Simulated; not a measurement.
The protactinium ion Pa2+ inside a hard spherical wall (all orbitals vanish at R), configuration held at [Rn] 5f2 6d1 and not refilled when levels cross. Calculated with a radial shooting solver on a logarithmic mesh with Libxc functionals: scalar-relativistic Kohn-Sham, PBE, spin-polarised, spherical densities, point nucleus; open shells are filled with parallel spins first (spin-orbit coupling, left out, can overturn this in heavy ions). Eigenvalues in eV for spin up, with the zero of energy where the potential of the charges vanishes at infinity; a dash marks a level that is unbound or too diffuse for the functional's potential to be trusted. A positive occupied level is held by the wall or, in an anion where self-interaction has pushed it up, behind a barrier. The pressure on the wall is -dE/dV.

\begin{tabular}{lrrrrrrrrr}
R (bohr) & E (hartree) & kinetic (hartree) & e(6s) & e(6p) & e(5f) & e(7s, empty) & e(6d) & e(7p, empty) & pressure (GPa) \\ \hline
free & -27205.2710 & 31892.739 & -59.108 & -35.769 & -15.622 & -14.980 & -14.479 & -10.244 & 0 \\
12 & -27205.2710 & 31892.739 & -59.108 & -35.769 & -15.622 & -14.979 & -14.479 & -10.241 & < 0.0001 \\
10 & -27205.2710 & 31892.739 & -59.106 & -35.768 & -15.621 & -14.977 & -14.478 & -10.210 & 0.000670 \\
8 & -27205.2705 & 31892.744 & -59.082 & -35.746 & -15.597 & -14.918 & -14.450 & -9.911 & 0.0260 \\
7 & -27205.2689 & 31892.758 & -59.017 & -35.687 & -15.532 & -14.730 & -14.366 & -9.294 & 0.153 \\
6 & -27205.2615 & 31892.809 & -58.820 & -35.512 & -15.330 & -14.062 & -14.072 & -7.650 & 0.923 \\
4 & -27205.0290 & 31894.248 & -56.266 & -33.040 & -12.410 & -3.488 & -9.284 & 10.008 & 65.3 \\
2 & -27186.8220 & 31972.452 & 2.818 & 43.908 & 44.205 & 213.23 & 103.10 & 268.84 & 28100 \\
\end{tabular}

Run times: 8 timed runs behind this took 0.42 to 0.52 s of wall time each (median 0.5 s), on one thread (processor not recorded).
